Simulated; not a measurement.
Polarisabilities and homonuclear dispersion coefficients (atomic units). Calculated with a radial shooting solver on a logarithmic mesh with Libxc functionals: scalar-relativistic Kohn-Sham, exchange-only LDA, spin-polarised, spherical densities, finite nucleus; open shells are filled with parallel spins first (spin-orbit coupling, left out, can overturn this in heavy ions); Fermi nuclear charge, rms radius of each element as measured or else 0.836 A^(1/3) + 0.57 fm. Response by self-consistent Sternheimer equations with the Hartree and adiabatic exchange-only LDA kernel, the relativistic mass of each level held fixed and spin-orbit coupling left out. For heavy and open-shell atoms this level of theory can miss by tens of per cent. "Uncoupled" leaves out the induced potential. Quadrupole and octupole values are given only where no p, d or f shell is open.

species	configuration	alpha1 (bohr^3)	alpha1, uncoupled	alpha2 (bohr^5)	alpha3 (bohr^7)	C6	C8	recommended alpha1
Ru	[Kr] 4d7 5s1	61.60	108.2	-	-	590.3	-	72 +/- 10
Mo3+	[Kr] 4d3	6.214	8.792	-	-	28.02	-	-
Hf+	[Xe] 4f14 5d1 6s2	51.07	97.91	-	-	507.9	-	-
Pt2+	[Xe] 4f14 5d8	10.12	16.59	-	-	66.94	-	-
Fr	[Rn] 7s1	352.1	433.3	12790	502200	6017	1134000	317.8 +/- 2.4
Se	[Ar] 3d10 4s2 4p4	30.31	45.22	-	-	257.1	-	28.9 +/- 1
I2+	[Kr] 4d10 5s2 5p3	13.96	23.32	-	-	98.30	-	-

Recommended values: Schwerdtfeger and Nagle, table of static dipole polarisabilities (2023 update), measured or computed.

Timing: 7 timed runs behind this needed 1.9 to 8.4 s of wall time each (median 3.5 s), on one thread (processor not recorded).
